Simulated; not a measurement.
Question: All-electron atom: Pa V in [Rn] 5f1. Method: scalar-relativistic Kohn-Sham, BLYP, spin-polarised, spherical densities, point nucleus; open shells are filled with parallel spins first (spin-orbit coupling, left out, can overturn this in heavy ions); computed with a radial shooting solver on a logarithmic mesh with Libxc functionals. Some entries of the table are withheld. Estimate them.

orbital,occ.,eigenvalue (hartree),<1/r> (bohr^-1)
1s down,1,-4156.426,120.7
1s up,1,-4156.426,120.7
2s up,1,-775.0264,28.41
2s down,1,-775.0264,28.41
2p up,3,-646.0876,23.82
2p down,3,-646.0876,23.82
3s up,1,-195.9645,10.48
3s down,1,-195.9612,10.48
3p up,3,-160.0918,9.182
3p down,3,-160.0884,9.182
3d up,5,-128.5478,8.530
3d down,5,-128.5452,8.530
4s up,1,-50.59354,4.565
4s down,1,-50.59130,4.565
4p up,3,-38.87657,4.023
4p down,3,-38.87470,4.023
4d up,5,-26.93954,3.633
4d down,5,-26.93751,3.633
4f up,7,-14.22189,3.287
4f down,7,-14.21867,3.287
5s up,1,-12.22704,2.048
5s down,1,-12.21563,2.049
5p up,3,-8.62912,1.768
5p down,3,-8.61366,1.769
5d up,5,-4.80453,1.463
5d down,5,-4.78462,1.464
6s up,1,(1),0.8925
6s down,1,(2),0.8909
6p up,3,-2.08239,(3)
6p down,3,-2.06503,(4)
5f up,1,-1.39715,0.9412
5f down,0,-1.37569,0.9388

Answer: 
(1) 6s up eigenvalue (hartree): -2.99385
(2) 6s down eigenvalue (hartree): -2.97214
(3) 6p up <1/r> (bohr^-1): 0.7309
(4) 6p down <1/r> (bohr^-1): 0.7283

Cost: the run behind this took 0.4 s on one thread (processor not recorded).
